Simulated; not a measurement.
Input file:

```yaml
crystal:
  periodic: [false, false, false]
  atoms:
    - { symbol: O, position_ang: [-1.320034, -0.878621, -1.234439] }
    - { symbol: Si, position_ang: [0.265279, -1.042066, -0.592952] }
    - { symbol: O, position_ang: [0.003946, -2.541421, 0.219851] }
    - { symbol: "N", position_ang: [0.428899, 0.265377, 0.614455] }
    - { symbol: Si, position_ang: [-0.192407, 1.89429, 0.736469] }
    - { symbol: H, position_ang: [-1.332007, 0.066444, -1.622709] }
    - { symbol: H, position_ang: [0.920888, -2.79017, 0.594754] }
    - { symbol: H, position_ang: [1.274304, 0.12398, 1.22247] }
    - { symbol: H, position_ang: [0.96573, 2.783982, 0.579874] }
    - { symbol: H, position_ang: [-0.931498, 2.067205, -0.514873] }
basis:
  gaussian: { orbitals: STO-3G }
hamiltonian:
  xc: r2scan
  dispersion: d4
neb:
  order_check: false
  images: 5
  f_tol: 0.05
  max_iterations: 60
  initial_path: idpp
  final_atoms:
    - { symbol: O, position_ang: [-1.33272371, -0.99753173, -1.06237535] }
    - { symbol: Si, position_ang: [0.33323761, -1.03660879, -0.57520093] }
    - { symbol: O, position_ang: [0.32298314, -2.22058802, 0.6854201] }
    - { symbol: "N", position_ang: [0.5411181, 0.41556524, 0.43933252] }
    - { symbol: Si, position_ang: [0.36566829, 2.11727591, 0.04388193] }
    - { symbol: H, position_ang: [-1.34048376, -0.38440246, -1.87976603] }
    - { symbol: H, position_ang: [0.32322947, -3.109837, 0.18460705] }
    - { symbol: H, position_ang: [1.372404, 0.26810073, 1.07177781] }
    - { symbol: H, position_ang: [0.56046427, 2.71422491, 1.36296231] }
    - { symbol: H, position_ang: [-1.06279741, 2.18280121, -0.26773941] }
```

Command:

```bash
$ dft run input.yaml --threads 1 --pin off --max-ram 2048MiB --backend cpu --events-out ev --progress --plain --runs-dir out
```

Hardware: 1 thread of Arm Neoverse V1 (shared host).

**Question.** Roughly how long does this run take, and how much memory?

**Answer.** 5.1 min, with a peak of 0.12 GiB, for 12 band iterations.
